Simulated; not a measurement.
Isolated molecules relaxed with PBE0-D4/def2-TZVP; ΔE leaves out vibrations. CBS: MP2 limit from def2 TZ/QZ plus the TZ coupled-cluster correction, frozen cores. This one scheme is used for every species. Functionals use def2-TZVPP. Each species was taken in one conformer, which may not be the lowest.

Consider the formal exchange of groups at a B–N bond: `BN=CO` + `[SiH3][O][AlH][SiH3]` → `[BH2][Al]([SiH3])[O][SiH3]` + `N=CO`.

```csv
level,ΔE (kJ/mol)
r2SCAN-D4,147.4
PBE0-D4,140.4
HF/def2-TZVPP,128.2
CCSD/def2-TZVPP,130.4
```

Question: What does CCSD(T)/CBS give? (An estimate is asked.)

Answer: The calculation gave: +133.4 kJ/mol. The listed levels differ from it by 14.0, 7.0, -5.2, -3.0 kJ/mol.

Largest T1 diagnostic among the species: 0.015.

From PBE to PBE0 (25 % exact exchange), in def2-TZVPP and without D4, ΔE moves by −6.1 kJ/mol. In def2-TZVPP, CCSD(T) changes the Hartree–Fock value by +4.9 kJ/mol (the triples alone add +2.6 kJ/mol) and MP2 changes it by +14.0 kJ/mol.

CCSD(T)/CBS has its own doubt, a few kJ/mol and more with outer-core shells, so smaller differences from it don't rank the levels.

Wall times of runs on species here (6 to 13 atoms): PBE0-D4/def2-TZVPP single point (4 runs), 0.85 to 4.9 s each on 2 to 4 threads; PBE0-D4/def2-TZVP vibrational analysis (2 runs), 23 s to 2 min each on 2 threads. They ran on various Arm Neoverse processors. The hosts were shared with other jobs. The program was a development build.
